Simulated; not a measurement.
The gradient vanishes at this geometry of ZnCl2.

```xyz
3

Zn    -0.8373    -0.0968    -0.8981
Cl     1.4434     0.2956    -0.4172
Cl    -0.4915    -0.1854     1.4385
```
Charge 0, spin multiplicity 3.

### Question
Minimum or saddle, according to PBE/def2-TZVP, unrestricted as run?

### Answer
Minimum. Vibrational wavenumbers (cm⁻¹): 167, 190, 284. At this point <S²> = 2.00. The multiplicity was held at 3; other spin states were not compared, and one may lie lower.
